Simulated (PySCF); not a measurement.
Choosing a molecule for a target property.

All species are isolated and taken at one optimised geometry, non-relativistic unless stated. Electronic properties by PySCF.

The conformers computed, where there is a choice (atom-mapped SMILES and torsion angles):
- `[CH3:1][C:2]([CH3:3])([CH3:4])[BH:5][NH2:6]`: C1–C2–B5–N6 0°, H–N6–B5–C2 180°, H–N6–B5–C2 0°
- `[CH3:1][B:2]([CH3:3])[N:4]([CH3:5])[CH3:6]`: C1–B2–N4–C5 -179°

Problem. Wanted: static isotropic polarisability below 77 au (PBE0/def2-SVPD) and lowest singlet excitation below 8 eV (TDDFT PBE0/def2-SVPD), at PBE0-D3(BJ)/def2-SVP geometries. Which candidate meets both?
A. `FC1(F)CO1`
B. `CC(C)(C)[SiH3]`
C. `B(C(C)(C)C)N`
D. `CCB(Br)CC`

Solution. C. Computed values:
```
       species  static isotropic polarisability  lowest singlet excitation
     FC1(F)CO1                          28.8 au                    8.50 eV
  B(C(C)(C)C)N                          74.1 au                    6.77 eV
CC(C)(C)[SiH3]                          79.7 au                    7.21 eV
     CCB(Br)CC                          85.0 au                    5.29 eV
```

Problem. Wanted: smallest rotational constant below 1 GHz (PBE0-D3(BJ)/def2-SVP) and vertical ionisation energy below 11 eV (ΔSCF PBE0/def2-SVPD), at PBE0-D3(BJ)/def2-SVP geometries. Which candidate meets both?
A. `C#C[Si@H]1C=C[Si@@H](C)C=C1`
B. `CB(C)N(C)C`
C. `FC1(F)CO1`
D. `CC(C)(C)[SiH3]`

Solution. A. Computed values:
```csv
species,smallest rotational constant,vertical ionisation energy
C#C[Si@H]1C=C[Si@@H](C)C=C1,0.673 GHz,9.31 eV
CB(C)N(C)C,1.835 GHz,8.82 eV
CC(C)(C)[SiH3],2.819 GHz,9.76 eV
FC1(F)CO1,4.477 GHz,12.17 eV
```

Problem. Wanted: dipole moment above 1.4 D (PBE0/def2-SVPD) and HOMO–LUMO gap above 8.27 eV (PBE0/def2-SVPD), at PBE0-D3(BJ)/def2-SVP geometries. Which candidate meets both?
A. `CC([SiH3])(C)C`
B. `CC(C)(C)BN`
C. `FC1(F)CO1`
D. `C1[Si@H](C=C[Si@@H](C)C=1)C#C`
E. `CB(C)N(C)C`

Solution. C. Computed values:
| species | dipole moment | HOMO–LUMO gap |
| --- | --- | --- |
| CC([SiH3])(C)C | 0.80 D | 8.32 eV |
| C1[Si@H](C=C[Si@@H](C)C=1)C#C | 1.04 D | 6.68 eV |
| CB(C)N(C)C | 1.23 D | 7.35 eV |
| CC(C)(C)BN | 1.59 D | 8.21 eV |
| FC1(F)CO1 | 2.44 D | 10.31 eV |

Wall time of the runs with 7 to 19 atoms in the input: PBE0-D3(BJ)/def2-SVP geometry optimisation (4 runs), 12 s to 5.3 min each; TDDFT PBE0/def2-SVPD (6 runs), 29 s to 11 min each. They ran on one thread of Arm Neoverse V2 (where recorded). The times give a sense of scale, and aren't a controlled comparison. Some hosts were shared with other jobs.
